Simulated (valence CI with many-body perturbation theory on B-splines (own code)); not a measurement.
No XCVI: E2, E3, M1, M2 decay

Method: configuration interaction combined with many-body perturbation theory (CI+MBPT): five valence electrons over a frozen Dirac-Fock core [He], radial functions for each j: 9 s, 9 p, 8 d, 6 f, 3 g, 1 h, with the one-electron correlation potential Σ1 (screened to all orders), the two-electron term Σ2, the three-electron term Σ3, Breit, model QED; selected single and double excitations, second order for the rest (own B-spline code, finite nucleus).

No measured spectrum was set against this ion. As an estimate, large intervals hold to a few tenths of a per cent, small ones and those within an open d or f shell to about a per cent. Among the levels kept, up to 1500 cm⁻¹ of a level comes from second order outside the variational space, and about a tenth of that is noise between levels of different J, which matters for small intervals.

Lines 51 to 77 of 77 in falling wavelength, among levels below 1926.1 Ry, chosen from the decays that carry over 1 % of a level's rate. Wavelengths and rates use the calculated energies. Electric multipoles are in the length gauge, E1 and E2 with the static RPA response of the core. S is in atomic units (e²a₀⁴ for E2 and M2, e²a₀⁶ for E3), for M1 in squared Bohr magnetons. Weak lines are less certain than strong ones. Lines between different terms over intervals too small for the method are left out, as are lines whose strength nearly cancels. The highest levels of a list are the least certain.

Levels are named by their leading jj configuration (3d3/2^4 stands for four electrons in 3d with j = 3/2), which in mixed levels can hold well under half, so a name can repeat and another be missing. Letters in brackets count levels of one name in rising energy.

```tsv
λ vac (nm)	Upper	Lower	Type	A (s⁻¹)	S (a.u.)
0.06709	(2s^2 2p1/2 2p3/2 3p3/2) J=3/2 [a]	(2s^2 2p1/2 2p3/2^2) J=3/2	E2	2.36e+12	1.15e-06
0.06709	(2s^2 2p1/2 2p3/2 3p3/2) J=7/2	(2s^2 2p1/2 2p3/2^2) J=3/2	E2	8.05e+11	7.81e-07
0.06683	(2s^2 2p1/2 2p3/2 3p3/2) J=1/2 [b]	(2s^2 2p1/2 2p3/2^2) J=5/2	E2	1.31e+13	3.11e-06
0.06677	(2s^2 2p1/2 2p3/2 3p3/2) J=1/2 [b]	(2s^2 2p1/2 2p3/2^2) J=3/2	E2	7.08e+12	1.68e-06
0.06511	(2s^2 2p1/2 2p3/2 3d5/2) J=9/2	(2s^2 2p1/2 2p3/2^2) J=5/2	M2	1.07e+12	1.11e-06
0.06511	(2s^2 2p1/2 2p3/2 3d5/2) J=9/2	(2s^2 2p1/2 2p3/2^2) J=5/2	E3	7.15e+10	1.13e-07
0.04969	(2s^2 2p1/2^2 4p3/2) J=3/2	(2s^2 2p1/2^2 2p3/2) J=3/2	E2	4.11e+12	4.45e-07
0.04930	(2s^2 2p1/2 2p3/2 3p3/2) J=5/2 [a]	(2s^2 2p1/2^2 2p3/2) J=3/2	E2	2.05e+12	3.20e-07
0.04930	(2s^2 2p1/2 2p3/2 3p3/2) J=5/2 [a]	(2s^2 2p1/2^2 2p3/2) J=3/2	M1	1.14e+12	3.03e-02
0.04929	(2s^2 2p1/2 2p3/2 3p3/2) J=1/2 [a]	(2s^2 2p1/2^2 2p3/2) J=3/2	E2	4.52e+12	2.35e-07
0.04929	(2s^2 2p1/2 2p3/2 3p3/2) J=1/2 [a]	(2s^2 2p1/2^2 2p3/2) J=3/2	M1	7.58e+11	6.73e-03
0.04929	(2s^2 2p1/2 2p3/2 3p3/2) J=3/2 [a]	(2s^2 2p1/2^2 2p3/2) J=3/2	E2	8.76e+12	9.10e-07
0.04928	(2s^2 2p1/2 2p3/2 3p3/2) J=7/2	(2s^2 2p1/2^2 2p3/2) J=3/2	E2	1.15e+13	2.39e-06
0.04920	(2s^2 2p1/2 2p3/2 3p3/2) J=3/2 [b]	(2s^2 2p1/2^2 2p3/2) J=3/2	E2	1.36e+12	1.40e-07
0.04920	(2s^2 2p1/2 2p3/2 3p3/2) J=3/2 [b]	(2s^2 2p1/2^2 2p3/2) J=3/2	M1	1.20e+12	2.13e-02
0.04919	(2s^2 2p1/2 2p3/2 3p3/2) J=5/2 [b]	(2s^2 2p1/2^2 2p3/2) J=3/2	E2	3.68e+12	5.68e-07
0.04918	(2s^2 2p1/2^2 4f5/2) J=5/2	(2s^2 2p1/2^2 2p3/2) J=3/2	E2	1.60e+13	2.46e-06
0.04911	(2s^2 2p1/2 2p3/2 3p3/2) J=1/2 [b]	(2s^2 2p1/2^2 2p3/2) J=3/2	E2	5.60e+12	2.85e-07
0.04901	(2s^2 2p1/2^2 4f7/2) J=7/2	(2s^2 2p1/2^2 2p3/2) J=3/2	E2	4.36e+13	8.81e-06
0.04829	(2s 2p1/2^2 2p3/2 3p3/2) J=7/2	(2s^2 2p1/2^2 2p3/2) J=3/2	M2	8.65e+11	1.62e-07
0.04817	(2s^2 2p1/2 2p3/2 3d5/2) J=9/2	(2s^2 2p1/2^2 2p3/2) J=3/2	E3	2.65e+11	5.08e-08
0.04800	(2s 2p1/2^2 2p3/2 3d3/2) J=5/2 [a]	(2s^2 2p1/2^2 2p3/2) J=3/2	E2	4.11e+13	5.61e-06
0.04798	(2s 2p1/2^2 2p3/2 3d3/2) J=7/2	(2s^2 2p1/2^2 2p3/2) J=3/2	E2	7.04e+13	1.28e-05
0.04798	(2s 2p1/2^2 2p3/2 3d3/2) J=3/2 [a]	(2s^2 2p1/2^2 2p3/2) J=3/2	E2	1.44e+13	1.31e-06
0.04773	(2s 2p1/2^2 2p3/2 3d3/2) J=3/2 [b]	(2s^2 2p1/2^2 2p3/2) J=3/2	E2	5.23e+13	4.63e-06
0.04772	(2s 2p1/2^2 2p3/2 3d3/2) J=5/2 [b]	(2s^2 2p1/2^2 2p3/2) J=3/2	E2	3.53e+13	4.68e-06
0.04770	(2s 2p1/2^2 2p3/2 3d3/2) J=1/2 [b]	(2s^2 2p1/2^2 2p3/2) J=3/2	E2	6.99e+13	3.08e-06
```

The run behind this took 2.4 min (wall time) on one thread of Arm Neoverse V2. The host was shared, so the time is rough.
